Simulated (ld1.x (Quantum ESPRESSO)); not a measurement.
# Scattering properties, PAW potential for lutetium

```
Element                 : lutetium (Lu)
Generator               : ld1.x (Quantum ESPRESSO) 7.5
Type                    : PAW
Functional              : LDA (PZ)
Relativity              : scalar-relativistic
Frozen core             : [Kr]
Valence charge          : 35
Reference configuration : 4d10 4f14 5s2 5p6 5d1 6s1.5 6p0.5
Partial waves           : 5s (bound): rcut 1.50, rcutus 1.95 bohr; 6s (bound): rcut 1.50, rcutus 1.95 bohr; 5p (bound): rcut 2.00, rcutus 2.40 bohr; 6p (bound): rcut 2.00, rcutus 2.40 bohr; 4d (bound): rcut 0.75, rcutus 0.95 bohr; 5d (bound): rcut 0.75, rcutus 0.95 bohr; 4f (bound): rcut 1.00, rcutus 1.35 bohr; 4f channel at -0.45 Ry: rcut 1.00, rcutus 1.35 bohr
Local potential         : all-electron potential smoothed inside 1.30 bohr (lloc = -1)
Core correction         : Bessel-smoothed model core inside 0.80 bohr
Augmentation charge     : PSQ, inside the norm-conserving radii
```

The phase is arctan(r·u′/u) with u = r·R(r), unwrapped; energies in Ry, scanned from -16 to 5 Ry. A pole is an energy at which the radial function vanishes at the test radius. The pseudo phase is shifted by a multiple of π to meet the all-electron one at the reference energy, and phase errors are pseudo minus all-electron; the curves can meet again beyond the range given. Levels narrower than the energy grid can be missing from the lists of poles.

For each channel, where are the poles, and over which energies does the pseudopotential scatter like the atom?

```json
{"channel": "s", "radius (bohr)": "2.60", "reference energy (Ry)": "-0.39", "poles, all-electron": "-4.49, 3.06", "poles, pseudo": "-4.49, 3.15", "unbroken range about the reference energy with phases within 0.05 rad": "below 0.6", "phase error 1 Ry above the reference energy (rad)": "-0.047"}
{"channel": "p", "radius (bohr)": "2.60", "reference energy (Ry)": "-0.13", "poles, all-electron": "-2.19, 4.80", "poles, pseudo": "-2.23, 2.65", "unbroken range about the reference energy with phases within 0.05 rad": "-2.4 to 0.5", "phase error 1 Ry above the reference energy (rad)": "-0.240"}
{"channel": "d", "radius (bohr)": "2.60", "reference energy (Ry)": "-0.18", "poles, all-electron": "0.83", "poles, pseudo": "0.83", "unbroken range about the reference energy with phases within 0.05 rad": "the whole range", "phase error 1 Ry above the reference energy (rad)": "+0.000"}
{"channel": "f", "radius (bohr)": "2.60", "reference energy (Ry)": "-0.78", "poles, all-electron": "-0.75, 4.30", "poles, pseudo": "-0.75, 4.31", "unbroken range about the reference energy with phases within 0.05 rad": "the whole range", "phase error 1 Ry above the reference energy (rad)": "-0.000"}
```

The ghost test of this file was not conclusive. Its overlap operator is not positive definite in a basis up to 400 Ry (lowest eigenvalue p -0.47), so the file is unfit for use: the generalised eigenproblem breaks down once the basis is large enough, and its test numbers describe a broken file.

Phases in the s channel:

| E (Ry) | all-electron | pseudo |
| --- | --- | --- |
| -16.00 | 1.471 | 1.471 |
| -15.04 | 1.467 | 1.467 |
| -14.08 | 1.463 | 1.463 |
| -13.12 | 1.459 | 1.459 |
| -12.16 | 1.454 | 1.454 |
| -11.20 | 1.449 | 1.449 |
| -10.24 | 1.442 | 1.442 |
| -9.28 | 1.434 | 1.434 |
| -8.32 | 1.425 | 1.425 |
| -7.36 | 1.413 | 1.413 |
| -6.40 | 1.396 | 1.396 |
| -5.44 | 1.366 | 1.366 |
| -4.48 | -1.599 | -1.599 |
| -3.52 | -1.785 | -1.785 |
| -2.56 | -1.848 | -1.848 |
| -1.60 | -1.962 | -1.962 |
| -0.64 | -2.311 | -2.311 |
| 0.32 | -3.808 | -3.817 |
| 1.28 | -4.473 | -4.464 |
| 2.24 | -4.640 | -4.634 |
| 3.20 | -4.722 | -4.716 |
| 4.16 | -4.784 | -4.776 |

Time and hardware: the run behind this took 3.1 s (wall time) on one thread (processor not recorded).
